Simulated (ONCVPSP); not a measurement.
**Configuration tests for Ce (ONCV)**

```json
{
  "Element": "Ce (Z = 58)",
  "Generator": "ONCVPSP 4.0.1",
  "Type": "optimised norm-conserving Vanderbilt (ONCV)",
  "Functional": "PBE",
  "Relativity": "scalar-relativistic",
  "Frozen core": "[Xe]",
  "Valence charge": "4",
  "Reference configuration": "4f1 5d1 6s2",
  "Partial waves": "6s: rc 4.00 bohr, ncon 5, nbas 9, qcut 1.7 1/bohr, 3 projectors, debl 2.4 Ha; p scattering state at 0.05 Ha: rc 3.60 bohr, ncon 4, nbas 7, qcut 2.7 1/bohr, 2 projectors, debl 3.2 Ha; 5d: rc 3.10 bohr, ncon 4, nbas 8, qcut 5.6 1/bohr, 2 projectors, debl 2.2 Ha; 4f: rc 0.90 bohr, ncon 3, nbas 6, qcut 10.7 1/bohr, 2 projectors, debl 0.3 Ha",
  "Local potential": "polynomial inside 0.65 bohr (lpopt 1, dvloc0 1 Ha)",
  "Core correction": "Teter function fitted to the true core (icmod 2), fcfact 0.25"
}
```

Energies are relative to the spin-unpolarised reference configuration 4f1 5d1 6s2; without spin polarisation the order of configurations can differ from experiment. Not all tests gave a result: 1 of 4 tests not solved or not reliable.

| valence configuration | charge | ΔE all-electron (eV) | error AE − PS (meV) |
| --- | --- | --- | --- |
| 4f1 5d1 6s1 | +1 | 6.070 | -0.4 |
| 4f1 5d1 6s0 | +2 | 17.151 | +12 |
| 4f1 5d1 6s1 6p1 | 0 | 2.450 | +4.0 |

Levels in the configuration 4f1 5d1 6s0:

```tsv
level	all-electron (eV)	pseudo (eV)
4f	-18.179	-18.110
5d	-14.854	-14.864
```

Note: ghosts flagged at negative energy: s at -501.9 eV, s at -15.7 eV, p at -371.5 eV (a further GHOST(-) flag falls on a real empty level of the atom); GHOST(+) flagged for d at 16.1 eV, p at 17.7 eV, s at 151.6 eV, f at 300.8 eV. A true bound ghost makes a file unfit for plane-wave use.

The ONCVPSP run behind this took 7.5 s of wall time on one thread (processor not recorded).
